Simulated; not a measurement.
Reaction (redistribution): `C=C([SiH3])[SiH2]O` + `O=C1C[SiH]1[SiH3]` → `O=C1C[SiH]1[SiH2]O` + `C=C([SiH3])[SiH3]`

Isolated molecules relaxed with PBE0-D4/def2-TZVP; ΔE leaves out vibrations. CCSD(T)/CBS adds triple-zeta CCSD(T) − MP2 to the extrapolated MP2 energy (def2 sets, frozen cores). Functionals use def2-TZVPP. One conformer a species, not always the lowest.

```json
{"level": "r2SCAN-D4", "ΔE (kcal/mol)": "3.8"}
{"level": "PBE0-D4", "ΔE (kcal/mol)": "3.4"}
{"level": "ωB97X-V", "ΔE (kcal/mol)": "3.4"}
{"level": "PBE", "ΔE (kcal/mol)": "3.2"}
{"level": "r2SCAN", "ΔE (kcal/mol)": "3.7"}
{"level": "PBE0", "ΔE (kcal/mol)": "3.4"}
{"level": "SCS-MP2/def2-TZVPP", "ΔE (kcal/mol)": "3.2"}
{"level": "CCSD/CBS(def2)", "ΔE (kcal/mol)": "3.3"}
```

What does CCSD(T)/CBS give? (Best estimate.)

The calculation gave: +3.3 kcal/mol. The listed levels differ from it by 0.5, 0.1, 0.1, -0.1, 0.4, 0.1, -0.1, 0.0 kcal/mol.

Largest T1 diagnostic among the species: 0.017.

CCSD(T)/CBS has its own doubt, a few kJ/mol and more with outer-core shells, so smaller differences from it don't rank the levels.

Wall times of runs on species here (11 to 13 atoms): PBE0-D4/def2-TZVPP single point (4 runs), 2.7 to 3.8 s each; PBE0-D4/def2-TZVP vibrational analysis, 2.8 min. They ran on 4 threads of Arm Neoverse V2 (where recorded). Some hosts were shared, and the program was a development build.
